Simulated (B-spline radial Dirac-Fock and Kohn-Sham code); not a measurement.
Method: Dirac-Fock energy differences between relaxed states, corrected for Breit and QED terms. Computed with a radial finite-basis atomic code. Free atoms and ions in their tabulated ground configurations, energies from the vacuum level.

Question: Order these levels by binding energy, lowest first.
A. Hg³⁺ 3s
B. Er²⁺ 3s
C. Ru 2p3/2
D. Ir⁷⁺ 3p3/2
E. Bh⁺ 4p1/2
F. Cm⁷⁺ 4s

Answer: F (1798.6 eV), B (2238.5 eV), E (2324.2 eV), D (2674.5 eV), C (2847.6 eV), A (3613.6 eV).
